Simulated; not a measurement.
Results of a calculation; reference values are marked as such.
Hf, 72 electrons, occupied as [Xe] 4f14 5d1 6s2 7s1 (not the ground configuration). Level of theory: scalar-relativistic Kohn-Sham, r2SCAN, spin-unpolarised, spherical densities, finite nucleus; meta-GGA in the generalised Kohn-Sham scheme; Fermi nuclear charge, rms radius 5.347 fm (a radial shooting solver on a logarithmic mesh with Libxc functionals).

Local quantities along the radius. ELF = 1/(1 + alpha^2) is the electron localisation function; alpha = (tau - tau_W)/tau_unif compares the Pauli kinetic energy density with that of the uniform gas. tau is taken from the large components.

```
   r/bohr * ELF (the largest magnitude, 1, reaches the edge; | marks zero)
 0.002251 |                                                      *
 0.002685 |                                                      *
 0.003176 |                                                      *
 0.003757 |                                                      *
 0.004444 |                                                      *
 0.005257 |                                                      *
 0.006219 |                                                      *
 0.007356 |                                                     *
 0.008702 |                                                     *
  0.01029 |                                                    *
  0.01218 |                                                  *
   0.0144 |                                              *
  0.01704 |                                      *
  0.02016 |                            *
  0.02384 |                    *
  0.02821 |                 *
  0.03337 |                     *
  0.03979 |                             *
  0.04707 |                                    *
  0.05568 |                                        *
  0.06586 |                                      *
  0.07791 |                               *
  0.09216 |                     *
    0.109 |                  *
    0.129 |                         *
   0.1526 |                                   *
   0.1805 |                                       *
   0.2135 |                                  *
   0.2525 |                    *
   0.2987 |             *
   0.3534 |                       *
    0.418 |                                   *
   0.4945 |                                      *
   0.5897 |                                 *
   0.6975 |                        *
   0.8251 |                  *
   0.9761 |                     *
    1.155 |                            *
    1.366 |                              *
    1.616 |                        *
    1.911 |             *
    2.261 |        *
    2.675 |             *
    3.164 |                          *
    3.743 |                              *
    4.427 |        *
    5.237 |*
    6.195 |*
    7.329 |                        *
    8.739 |                                                   *
    10.34 |                                                      *
    12.23 |                                                      *
    14.47 |                                                      *
    17.11 |                                                      *
    20.24 |                                                      *
```

On this mesh the ELF has minima near r = 0.028, 0.11, 0.30, 0.83, 2.3, 5.2 bohr, which separate the shells, and maxima near 0.056 (0.74), 0.18 (0.73), 0.49 (0.71), 1.4 (0.56), 3.7 (0.56).

Self-consistent cycle (total energy in hartree, residual of the potential): 1: -15071.07518, 6e+00; 2: -15076.06940, 3e+00; 3: -15077.23386, 1e+00; 4: -15077.52669, 5e-01; 5: -15077.58324, 3e-01; 6: -15077.59558, 8e-02; 7: -15077.59689, 1e-02; 8: -15077.59692, 3e-03; 9: -15077.59692, 2e-03; 10: -15077.59692, 2e-04; 11: -15077.59692, 1e-04; 12: -15077.59692, 9e-06; 13: -15077.59692, 2e-06.

Cost: the run behind this took 0.21 s (wall time) on one thread (processor not recorded).
